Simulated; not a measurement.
Someone proposes this structure and relaxes it. [TiBr4]+, multiplicity 2.

```xyz
5

Ti     0.0125     0.0161    -0.0181
Br     1.8393    -0.5367    -1.3533
Br     0.7092     0.3458     2.2283
Br    -1.0227     1.9233    -0.7996
Br    -1.5383    -1.7485    -0.0573
```
Charge +1, spin multiplicity 2.

Question: Does this structure survive relaxation with r2SCAN/def2-TZVP, unrestricted as run, and what comes out?

Answer: After 6 energy evaluations the energy has fallen by 0.66 kcal/mol and the intended bonds are there, in a shape that is tetrahedral. The end point (D2d): minimum.

Final distances Ti1–Br2 2.326 Å, Ti1–Br3 2.327 Å, Ti1–Br4 2.327 Å, Ti1–Br5 2.327 Å; angles at Ti1 107, 107, 107, 108, 114, 114°.

No other multiplicity that converged ends lower. At the end point <S²> = 0.76. Bonds are judged by distance (1.2 times the sum of covalent radii, 1.32 for bridging hydrogen, 1.5 where pieces are held stiffly; atoms across a flat four-ring of two O, N, S or halogen bridges, and doubly bridged s-block atoms, are not joined).
